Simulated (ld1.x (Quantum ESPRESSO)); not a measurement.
## PBE TM semilocal dataset for platinum (Pt), scalar-relativistic all-electron reference.

Input for ld1.x (Quantum ESPRESSO) 7.5:

```
&input
   title='Pt', zed=78., rel=1, dft='PBE', iswitch=3,
   config='[Xe] 4f14 5d9 6s0.75 6p0.25',
   nld=3, rlderiv=2.20, eminld=-10.0, emaxld=5.0, deld=0.04
 /
 &inputp
   pseudotype=1, tm=.true., lloc=0,
   nlcc=.false.,
   file_pseudopw='Pt.pp', file_wfcaegen='ae.wfc', file_wfcncgen='nc.wfc'
 /
3
5P  2  1   6.00   0.00  1.45  1.45  0.0
5D  3  2   9.00   0.00  2.00  2.00  0.0
5S  1  0   2.00   0.00  1.15  1.15  0.0
 &test
   configts(1)='5s2 5p6 5d9 6s0.75 6p0.25'
 /
```

Command:

```bash
ld1.x < Pt.in > Pt.out
```

Resulting log (shortened: banner, matrices, multipoles, cross overlaps and the repeated all-electron block are left out):

```
Program LD1 v.7.5
     --------------------------- All-electron run ----------------------------

     Pt
     scalar relativistic calculation

     atomic number is 78.00
     dft =PBE   lsd =0 sic =0 latt =0  beta=0.20 tr2=1.0E-14
     Exchange-correlation= PBE
                           (   1   4   3   4   0   0   0)
     mesh =1277 r(mesh) =  98.81913 a.u. xmin = -7.00 dx = 0.01250
     1 Ry =  13.60569312 eV, c = 137.03599908

     n l     nl                  e(Ry)          e(Ha)          e(eV)
     1 0     1S 1( 2.00)     -5765.2203     -2882.6102    -78439.8187
     2 0     2S 1( 2.00)     -1012.8116      -506.4058    -13780.0040
     2 1     2P 1( 6.00)      -877.6185      -438.8093    -11940.6081
     3 0     3S 1( 2.00)      -237.9337      -118.9668     -3237.2526
     3 1     3P 1( 6.00)      -198.5714       -99.2857     -2701.7020
     4 0     4S 1( 2.00)       -51.1612       -25.5806      -696.0839
     4 1     4P 1( 6.00)       -38.2556       -19.1278      -520.4937
     3 2     3D 1(10.00)      -155.9291       -77.9646     -2121.5238
     5 0     5S 1( 2.00)        -7.5252        -3.7626      -102.3854
     5 1     5P 1( 6.00)        -4.1595        -2.0797       -56.5928
     4 2     4D 1(10.00)       -22.5929       -11.2964      -307.3920
     4 3     4F 1(14.00)        -5.1917        -2.5958       -70.6364
     5 2     5D 1( 9.00)        -0.4919        -0.2459        -6.6922
     6 0     6S 1( 0.75)        -0.4469        -0.2234        -6.0804
     6 1     6P 1( 0.25)        -0.0854        -0.0427        -1.1615

     final scf error:  1.3E-15 reached in  34 iterations

     Etot =  -36826.951543 Ry,  -18413.475771 Ha, -501056.201347 eV

     Ekin =   41083.345822 Ry,   20541.672911 Ha,  558967.395726 eV
     Encl =  -91523.965183 Ry,  -45761.982592 Ha,-1245246.983684 eV
     Eh   =   14321.989454 Ry,    7160.994727 Ha,  194860.593423 eV
     Exc  =    -708.321636 Ry,    -354.160818 Ha,   -9637.206813 eV

     normalization and overlap integrals

     s(1S/1S) =  1.000000  <r> =   0.0171  <r2> =    0.0004  r(max) =   0.0106
     s(2S/2S) =  1.000000  <r> =   0.0723  <r2> =    0.0062  r(max) =   0.0612
     s(2P/2P) =  1.000000  <r> =   0.0652  <r2> =    0.0052  r(max) =   0.0507
     s(3S/3S) =  1.000000  <r> =   0.1871  <r2> =    0.0400  r(max) =   0.1726
     s(3P/3P) =  1.000000  <r> =   0.1882  <r2> =    0.0411  r(max) =   0.1726
     s(4S/4S) =  1.000000  <r> =   0.4150  <r2> =    0.1944  r(max) =   0.3890
     s(4P/4P) =  1.000000  <r> =   0.4419  <r2> =    0.2219  r(max) =   0.4089
     s(3D/3D) =  1.000000  <r> =   0.1704  <r2> =    0.0340  r(max) =   0.1396
     s(5S/5S) =  1.000000  <r> =   0.9526  <r2> =    1.0186  r(max) =   0.8657
     s(5P/5P) =  1.000000  <r> =   1.1048  <r2> =    1.3824  r(max) =   0.9810
     s(4D/4D) =  1.000000  <r> =   0.4682  <r2> =    0.2534  r(max) =   0.4193
     s(4F/4F) =  1.000000  <r> =   0.5162  <r2> =    0.3247  r(max) =   0.3842
     s(5D/5D) =  1.000000  <r> =   1.6908  <r2> =    3.4748  r(max) =   1.2596
     s(6S/6S) =  1.000000  <r> =   2.9082  <r2> =    9.7587  r(max) =   2.3828
     s(6P/6P) =  1.000000  <r> =   5.0622  <r2> =   31.1447  r(max) =   3.6448

     ------------------------ End of All-electron run ------------------------

     --------------------- Generating NC pseudopotential ---------------------

      Generating local pot.: lloc=0, matching radius rcloc =   1.1500

      Wfc   5P  rcut= 1.445  Using Troullier-Martins method

      Wfc   5D  rcut= 2.000  Using Troullier-Martins method

     ------------------- End of pseudopotential generation -------------------

     Computing logarithmic derivative in   2.19693
     Computing logarithmic derivative in   2.19693
     Computing the partial wave expansion
       no projector for channel:   0
     R is outside the sphere for l=    1 j= 0.00
     R is outside the sphere for l=    2 j= 0.00

     ---------------------- Testing the pseudopotential ----------------------

     Pt
     scalar relativistic calculation

     atomic number is 78.00   valence charge is 18.00
     dft =PBE   lsd =0 sic =0 latt =0  beta=0.20 tr2=1.0E-14
     mesh =1277 r(mesh) =  98.81913 xmin = -7.00 dx = 0.01250

     n l     nl             e AE (Ry)        e PS (Ry)    De AE-PS (Ry)
     1 0     5S   1( 2.00)       -7.52519       -7.52526        0.00007
     2 1     5P   1( 6.00)       -4.15949       -4.15951        0.00002
     3 2     5D   1( 9.00)       -0.49187       -0.49187        0.00000
     2 0     6S   1( 0.75)       -0.44690       -0.46733        0.02043  !
     3 1     6P   1( 0.25)       -0.08537       -0.08907        0.00370

     eps = 7.9E-15  iter = 20

     Etot =  -36826.951543 Ry,  -18413.475771 Ha, -501056.201347 eV
     Etotps =  -240.103451 Ry,    -120.051726 Ha,   -3266.773875 eV

     Ekin =      78.964664 Ry,      39.482332 Ha,    1074.368985 eV
     Encl =    -501.260021 Ry,    -250.630011 Ha,   -6819.990025 eV
     Ehrt =     202.238351 Ry,     101.119176 Ha,    2751.592943 eV
     Ecxc =     -22.993550 Ry,     -11.496775 Ha,    -312.843179 eV
     Epseu=       2.947105 Ry,       1.473552 Ha,      40.097401 eV

     ---------------------- End of pseudopotential test ----------------------
```

Generation and configuration tests took about 3.3 s on one core of a shared server CPU.
